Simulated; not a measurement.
Pr IV, 56 electrons, occupied as [Xe] 4f2. Method: scalar-relativistic Kohn-Sham, LDA (Slater exchange, Perdew-Wang correlation), spin-unpolarised, spherical densities, finite nucleus; Fermi nuclear charge, rms radius 4.8919 fm; computed with a radial shooting solver on a logarithmic mesh with Libxc functionals.

Normalised radial functions P(r) = r R(r), r in bohr:

```
   r/bohr * 4f (the largest magnitude, 0.989, reaches the edge; | marks zero)
0.0009883 *
 0.001329 *
 0.001786 *
 0.002421 *
 0.003255 *
 0.004377 *
 0.005884 *
 0.007975 *
  0.01072 *
  0.01441 *
  0.01954 *
  0.02627 *
  0.03531 *
  0.04786 *
  0.06434 |*
  0.08651 | *
   0.1163 |   *
   0.1576 |        *
   0.2119 |               *
   0.2849 |                           *
   0.3862 |                                        *
   0.5192 |                                                   *
    0.698 |                                                      *
    0.946 |                                                 *
    1.272 |                                      *
     1.71 |                         *
    2.299 |             *
    3.116 |     *
    4.189 | *
    5.632 *
    7.633 *
    10.26 *
```

4f: eigenvalue -30.127 eV, 0 radial nodes, <r> = 1.01 bohr, 90 % of the charge inside 1.72 bohr.

Cost: the run behind this took 0.12 s of wall time on one thread (processor not recorded).
